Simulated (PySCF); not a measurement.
# Ionisation energy of U⁵⁴⁺ by level of theory

U⁵⁴⁺ [Kr] 4d2 [4d3/2^2, M_J = 2] → U⁵⁵⁺ [Kr] 4d1 [4d3/2^1, M_J = 3/2], as a difference of total energies. All numbers are calculated (PySCF 2.14, the two-component X2C-1e Hamiltonian, in an even-tempered Gaussian basis (16 s from 8.6 bohr⁻², ratio 2.8; 14 p from 11 bohr⁻², ratio 2.8; 9 d from 11 bohr⁻², ratio 2.8; 3 f from 41 bohr⁻², ratio 3)). Correlated levels: [Ar] 3d10 frozen; the 90 highest virtual spinors dropped. "Screened" scales the spin-orbit matrix elements by Boettger's factors to mimic the two-electron term; Breit and QED terms are absent.

```tsv
method	ionisation energy (eV)
GHF (spin-free)	3195.2
GMP2 (spin-free)	3194.9
GHF (screened spin-orbit)	3228.6
GMP2 (screened spin-orbit)	3228.5
```

Breit and QED terms and the two-electron picture change are absent.

The spin-free rows relax to the high-spin LS determinant and lack the spin-orbit shift.

The labels give the starting determinants; with spin-orbit coupling the two ends relaxed to ⟨J²⟩ = 6.00, ⟨L²⟩ = 10.21, ⟨S²⟩ = 1.69 and ⟨J²⟩ = 3.75, ⟨L²⟩ = 6.22, ⟨S²⟩ = 0.97.

For comparison: 3228 ± 5 eV (theoretical estimate listed by NIST; NIST Atomic Spectra Database, ionization energies).
